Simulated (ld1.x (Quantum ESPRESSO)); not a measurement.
**Pseudopotential generation for einsteinium (Es): PAW, LDA (PZ), scalar-relativistic.**

- Element: Es (Z = 99)
- Generator: ld1.x (Quantum ESPRESSO) 7.5
- Type: PAW
- Functional: LDA (PZ)
- Relativity: scalar-relativistic
- Frozen core: [Xe] 4f14 5d10
- Valence charge: 21
- Reference configuration: 5f11 6s2 6p6 6d0 7s2 7p0
- Partial waves: 6s (bound): rcut 1.65, rcutus 2.30 bohr; 7s (bound): rcut 1.65, rcutus 2.30 bohr; 6p (bound): rcut 3.05, rcutus 3.35 bohr; 7p (bound, empty): rcut 3.05, rcutus 3.35 bohr; 6d (bound, empty): rcut 2.05, rcutus 2.80 bohr; 6d channel at 3.05 Ry: rcut 2.05, rcutus 2.80 bohr; 5f (bound): rcut 0.75, rcutus 0.80 bohr; 5f channel at 1.2 Ry: rcut 0.75, rcutus 0.80 bohr
- Local potential: all-electron potential smoothed inside 1.30 bohr (lloc = -1)
- Core correction: Bessel-smoothed model core, default radius (core density twice the valence density)
- Augmentation charge: BESSEL, radius 0.75 bohr

All-electron outer shells of the reference configuration (LDA (PZ), scalar-relativistic, ld1.x):

```
shell  level (eV)  outermost node (bohr)  outermost maximum (bohr)
   5p     -272.09                   0.36                      0.62
   5d     -131.49                   0.38                      0.69
   6s      -58.44                   0.67                      1.15
   6p      -24.74                   0.77                      1.43
   5f       -4.69                   0.38                      0.84
   7s       -4.22                   1.53                      3.21
   7p       -0.91                   2.02                      4.98
   6d       -0.81                   0.93                      2.41
```

Results:

| Quantity | Value |
| --- | --- |
| Ghost test | ghost state, extra bound levels that the all-electron valence spectrum of the same l lacks: s at -199.8 eV (p not tested); a true bound ghost makes a file unfit for plane-wave use (spherical-Bessel basis up to 400 Ry, 20 bohr box) |
| Configuration tests | test run stopped at test 1 of 9 (negative rho) |
| Lowest eigenvalue of the overlap operator | -1.19 (p channel); it is negative, so in a basis up to 400 Ry S is not positive definite and the file is unfit for use |

Note: ghost state, extra bound levels that the all-electron valence spectrum of the same l lacks: s at -199.8 eV (p not tested). A true bound ghost makes a file unfit for plane-wave use. Its overlap operator is not positive definite in a basis up to 400 Ry (lowest eigenvalue p -1.19), so the file is unfit for use: the generalised eigenproblem breaks down once the basis is large enough, and its test numbers describe a broken file.

Generation and tests took about 2.7 s on one core of a shared server CPU.
